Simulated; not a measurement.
Q: Charge is removed step by step from the 3p down level of Co2+, starting from [Ne] 3s2 3p(up 3, down 3) 3d7. Level of theory: scalar-relativistic Kohn-Sham, r2SCAN, spin-polarised, spherical densities, finite nucleus; open shells are filled with parallel spins first; meta-GGA in the generalised Kohn-Sham scheme; Fermi nuclear charge, rms radius 3.7875 fm (a radial shooting solver on a logarithmic mesh with Libxc functionals). At the starting occupation the eigenvalue is -84.208 eV. Estimate the energy to remove one whole electron from this level, the eigenvalue at the end, and how far E(n) bends from a straight line.

A: Delta-SCF 93.316 eV; final eigenvalue -102.83 eV; the deviation from the straight line is -2.331 eV at 0.5 electron removed, the largest on the grid computed. Slater's transition state (half an electron removed) gives 93.248 eV. Integrating minus the eigenvalue over the occupation (Janak's theorem) gives 93.338 eV. In this scalar-relativistic scheme the density is built from large components alone, so the theorem holds only approximately. The mean slope of the eigenvalue, de/dn, is 18.6 eV per electron.

Time and hardware: 11 timed runs behind this needed 0.14 to 0.16 s of wall time each (median 0.15 s), on one thread (processor not recorded).
